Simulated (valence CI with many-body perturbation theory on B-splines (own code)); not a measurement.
E1 transitions of Lv111+

Method: valence CI with perturbative core correlation (CI+MBPT): three valence electrons over a frozen Dirac-Fock core [He], a basis of 11 s, 11 p, 9 d, 7 f, 5 g, 2 h, 1 i functions for each j, with the one-electron correlation potential Σ1, the two-electron term Σ2, the three-electron term Σ3, Breit, model QED; selected CI, second order for the rest (own B-spline code, finite nucleus).

No measured spectrum was set against this ion. As an estimate, large intervals hold to a few tenths of a per cent, small ones and those within an open d or f shell to about a per cent. The start configuration was taken from a lighter ion of the sequence.

Lines 201 to 250 of 296 in falling wavelength, among levels below 50040 eV, chosen from the strongest by gf and those to the six lowest levels. Wavelengths and rates use the calculated energies. Electric multipoles are in the length gauge, E1 and E2 with the static RPA response of the core. Weak lines are less certain than strong ones. Lines between different terms over intervals too small for the method are left out, as are lines whose strength nearly cancels. The highest levels of a list are the least certain.

Levels are named by their leading jj configuration (3d3/2^4 stands for four electrons in 3d with j = 3/2), which in mixed levels can hold well under half, so a name can repeat and another be missing. Letters in brackets count levels of one name in rising energy.

```csv
λ vac (nm),Upper,Lower,A (s⁻¹),S (a.u.) with core polarisation,S without
0.04813,(2s 2p1/2 3d5/2) J=5/2 [a],(2s 2p1/2 2p3/2) J=3/2 [a],8.98e+15,2.96e-03,2.97e-03
0.04810,(2s 2p1/2 3d5/2) J=5/2 [b],(2s 2p1/2 2p3/2) J=5/2,1.43e+15,4.71e-04,4.71e-04
0.04809,(2s 2p1/2 3d5/2) J=3/2,(2s 2p1/2 2p3/2) J=5/2,9.64e+13,2.12e-05,2.12e-05
0.04807,(2s^2 3d5/2) J=5/2,(2s^2 2p3/2) J=3/2,1.01e+16,3.32e-03,3.32e-03
0.04805,(2s 2p1/2 3d5/2) J=5/2 [b],(2s 2p1/2 2p3/2) J=3/2 [a],6.25e+14,2.05e-04,2.05e-04
0.04803,(2s 2p1/2 3d5/2) J=3/2,(2s 2p1/2 2p3/2) J=3/2 [a],6.77e+14,1.48e-04,1.48e-04
0.04679,(2p1/2^2 3d5/2) J=5/2,(2s^2 2p3/2) J=3/2,1.48e+13,4.48e-06,4.48e-06
0.03894,(2s 2p1/2 4s) J=1/2 [a],(2s 2p1/2 2p3/2) J=3/2 [b],1.16e+14,6.78e-06,6.78e-06
0.03890,(2s 2p1/2 4s) J=3/2,(2s 2p1/2 2p3/2) J=3/2 [b],1.37e+14,1.59e-05,1.59e-05
0.03887,(2s 2p1/2 4s) J=1/2 [b],(2s 2p1/2 2p3/2) J=3/2 [b],4.90e+14,2.84e-05,2.84e-05
0.03870,(2s 2p1/2 4s) J=1/2 [a],(2s 2p1/2 2p3/2) J=3/2 [a],7.75e+14,4.43e-05,4.43e-05
0.03870,(2s 2p1/2 4s) J=3/2,(2s 2p1/2 2p3/2) J=5/2,7.01e+14,8.01e-05,8.01e-05
0.03866,(2s^2 4s) J=1/2,(2s^2 2p3/2) J=3/2,9.23e+14,5.26e-05,5.26e-05
0.03866,(2s 2p1/2 4s) J=3/2,(2s 2p1/2 2p3/2) J=3/2 [a],6.26e+13,7.15e-06,7.14e-06
0.03688,(2s 2p1/2 4d3/2) J=3/2 [a],(2s 2p1/2 2p3/2) J=3/2 [b],1.77e+14,1.76e-05,1.76e-05
0.03684,(2s 2p1/2 4d3/2) J=5/2,(2s 2p1/2 2p3/2) J=3/2 [b],4.19e+13,6.21e-06,6.21e-06
0.03683,(2s 2p1/2 4d3/2) J=3/2 [b],(2s 2p1/2 2p3/2) J=3/2 [b],1.42e+14,1.40e-05,1.40e-05
0.03683,(2s 2p1/2 4d3/2) J=1/2,(2s 2p1/2 2p3/2) J=3/2 [b],1.49e+14,7.34e-06,7.34e-06
0.03666,(2s 2p1/2 4d3/2) J=3/2 [a],(2s 2p1/2 2p3/2) J=3/2 [a],3.12e+14,3.03e-05,3.03e-05
0.03666,(2s 2p1/2 4d3/2) J=5/2,(2s 2p1/2 2p3/2) J=5/2,4.40e+14,6.42e-05,6.43e-05
0.03665,(2s 2p1/2 4d3/2) J=3/2 [b],(2s 2p1/2 2p3/2) J=5/2,1.22e+14,1.18e-05,1.18e-05
0.03663,(2s 2p1/2 4d3/2) J=5/2,(2s 2p1/2 2p3/2) J=3/2 [a],2.62e+13,3.81e-06,3.82e-06
0.03663,(2s^2 4d3/2) J=3/2,(2s^2 2p3/2) J=3/2,5.09e+14,4.94e-05,4.94e-05
0.03662,(2s 2p1/2 4d3/2) J=3/2 [b],(2s 2p1/2 2p3/2) J=3/2 [a],1.39e+14,1.34e-05,1.34e-05
0.03662,(2s 2p1/2 4d3/2) J=1/2,(2s 2p1/2 2p3/2) J=3/2 [a],6.99e+13,3.39e-06,3.39e-06
0.03650,(2s 2p1/2 4d5/2) J=5/2 [a],(2s 2p1/2 2p3/2) J=3/2 [b],6.36e+14,9.16e-05,9.16e-05
0.03646,(2s 2p1/2 4d5/2) J=3/2,(2s 2p1/2 2p3/2) J=1/2,2.47e+15,2.36e-04,2.36e-04
0.03646,(2s 2p1/2 4d5/2) J=5/2 [b],(2s 2p1/2 2p3/2) J=3/2 [b],2.28e+15,3.27e-04,3.27e-04
0.03646,(2s 2p1/2 4d5/2) J=3/2,(2s 2p1/2 2p3/2) J=3/2 [b],5.67e+14,5.43e-05,5.43e-05
0.03645,(2p1/2^2 4d5/2) J=5/2,(2p1/2^2 2p3/2) J=3/2,3.28e+15,4.71e-04,4.71e-04
0.03629,(2s 2p1/2 4d5/2) J=5/2 [a],(2s 2p1/2 2p3/2) J=3/2 [a],2.68e+15,3.80e-04,3.80e-04
0.03629,(2s 2p1/2 4d5/2) J=7/2,(2s 2p1/2 2p3/2) J=5/2,3.32e+15,6.26e-04,6.26e-04
0.03628,(2s 2p1/2 4d5/2) J=5/2 [b],(2s 2p1/2 2p3/2) J=5/2,5.12e+14,7.24e-05,7.24e-05
0.03628,(2s 2p1/2 4d5/2) J=3/2,(2s 2p1/2 2p3/2) J=5/2,3.36e+13,3.17e-06,3.17e-06
0.03625,(2s^2 4d5/2) J=5/2,(2s^2 2p3/2) J=3/2,3.33e+15,4.69e-04,4.70e-04
0.03625,(2s 2p1/2 4d5/2) J=5/2 [b],(2s 2p1/2 2p3/2) J=3/2 [a],5.15e+14,7.26e-05,7.26e-05
0.03625,(2s 2p1/2 4d5/2) J=3/2,(2s 2p1/2 2p3/2) J=3/2 [a],2.20e+14,2.07e-05,2.07e-05
0.03613,(2s^2 3p1/2) J=1/2,(2s 2p1/2^2) J=1/2,8.00e+13,3.72e-06,3.73e-06
0.03603,(2s 2p1/2 3s) J=1/2 [a],(2s 2p1/2^2) J=1/2,2.61e+14,1.20e-05,1.20e-05
0.03600,(2s 2p1/2 3s) J=3/2,(2s 2p1/2^2) J=1/2,4.60e+14,4.23e-05,4.22e-05
0.03590,(2s 2p1/2 3s) J=1/2 [b],(2s 2p1/2^2) J=1/2,2.04e+14,9.30e-06,9.28e-06
0.03587,(2s 2p3/2 3s) J=3/2 [a],(2s 2p1/2 2p3/2) J=3/2 [b],3.99e+13,3.64e-06,3.63e-06
0.03579,(2s^2 3s) J=1/2,(2s^2 2p1/2) J=1/2,4.33e+14,1.96e-05,1.95e-05
0.03577,(2s 2p3/2 3s) J=5/2,(2s 2p1/2 2p3/2) J=5/2,3.59e+14,4.87e-05,4.86e-05
0.03574,(2s 2p3/2 3s) J=5/2,(2s 2p1/2 2p3/2) J=3/2 [a],3.02e+14,4.08e-05,4.07e-05
0.03573,(2s 2p3/2 3s) J=1/2,(2s 2p1/2 2p3/2) J=3/2 [b],6.24e+14,2.81e-05,2.80e-05
0.03571,(2s 2p3/2 3s) J=3/2 [b],(2s 2p1/2 2p3/2) J=3/2 [b],1.90e+14,1.71e-05,1.71e-05
0.03570,(2s 2p3/2 3s) J=3/2 [a],(2s 2p1/2 2p3/2) J=5/2,3.68e+14,3.30e-05,3.29e-05
0.03567,(2s 2p3/2 3s) J=3/2 [a],(2s 2p1/2 2p3/2) J=3/2 [a],7.13e+13,6.38e-06,6.37e-06
0.03547,(2s 2p1/2 3p1/2) J=1/2 [a],(2s^2 2p1/2) J=1/2,1.74e+15,7.68e-05,7.68e-05
```

Run time: the calculation behind this took 1.8 min (wall time) on one thread of Arm Neoverse V1. The host was shared with other jobs.
